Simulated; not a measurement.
All-electron atom: the uranium ion U38+ in [Kr] 4d10 4f8.

Calculated with a radial shooting solver on a logarithmic mesh with Libxc functionals: scalar-relativistic Kohn-Sham, SCAN, spin-polarised, spherical densities, finite nucleus; open shells are filled with parallel spins first (spin-orbit coupling, left out, can overturn this in heavy ions); meta-GGA in the generalised Kohn-Sham scheme; Fermi nuclear charge, rms radius 5.8571 fm.

Energy parts (eV):
| part | energy |
|---|---|
| total | -739250.09 |
| kinetic | 871653.09 |
| electron-nucleus | -1793249.80 |
| Hartree | 193687.42 |
| exchange-correlation | -11340.81 |

Orbitals (lengths in bohr, moments of r in powers of bohr; <r^-3> diverges for s and p1/2):
[
 {"orbital": "1s up", "occ.": "1", "eigenvalue (eV)": "-117473.7", "<r^-3>": "-"},
 {"orbital": "1s down", "occ.": "1", "eigenvalue (eV)": "-117473.7", "<r^-3>": "-"},
 {"orbital": "2s up", "occ.": "1", "eigenvalue (eV)": "-23153.19", "<r^-3>": "-"},
 {"orbital": "2s down", "occ.": "1", "eigenvalue (eV)": "-23152.53", "<r^-3>": "-"},
 {"orbital": "2p up", "occ.": "3", "eigenvalue (eV)": "-19483.80", "<r^-3>": "47550"},
 {"orbital": "2p down", "occ.": "3", "eigenvalue (eV)": "-19483.23", "<r^-3>": "47550"},
 {"orbital": "3s up", "occ.": "1", "eigenvalue (eV)": "-6901.848", "<r^-3>": "-"},
 {"orbital": "3s down", "occ.": "1", "eigenvalue (eV)": "-6892.743", "<r^-3>": "-"},
 {"orbital": "3p up", "occ.": "3", "eigenvalue (eV)": "-5876.784", "<r^-3>": "11620"},
 {"orbital": "3p down", "occ.": "3", "eigenvalue (eV)": "-5866.453", "<r^-3>": "11660"},
 {"orbital": "3d up", "occ.": "5", "eigenvalue (eV)": "-4987.438", "<r^-3>": "1289"},
 {"orbital": "3d down", "occ.": "5", "eigenvalue (eV)": "-4978.706", "<r^-3>": "1294"},
 {"orbital": "4s up", "occ.": "1", "eigenvalue (eV)": "-2717.345", "<r^-3>": "-"},
 {"orbital": "4s down", "occ.": "1", "eigenvalue (eV)": "-2701.365", "<r^-3>": "-"},
 {"orbital": "4p up", "occ.": "3", "eigenvalue (eV)": "-2366.033", "<r^-3>": "3357"},
 {"orbital": "4p down", "occ.": "3", "eigenvalue (eV)": "-2351.121", "<r^-3>": "3329"},
 {"orbital": "4d up", "occ.": "5", "eigenvalue (eV)": "-2018.621", "<r^-3>": "354.6"},
 {"orbital": "4d down", "occ.": "5", "eigenvalue (eV)": "-2003.355", "<r^-3>": "351.1"},
 {"orbital": "4f up", "occ.": "7", "eigenvalue (eV)": "-1670.131", "<r^-3>": "84.47"},
 {"orbital": "4f down", "occ.": "1", "eigenvalue (eV)": "-1652.009", "<r^-3>": "83.98"}
]

The highest occupied level is 4f down at -1652.0 eV. Spin moment in Bohr magnetons: 6. The electron density at the nucleus is 6.752e+06 e/bohr^3 (large components only). The spin density at the nucleus is -134.8 e/bohr^3 (1s -0.1, 2s -38.6, 3s -297.8, 4s 201.7).

The calculation behind this took 0.25 s (wall time) on one thread (processor not recorded).
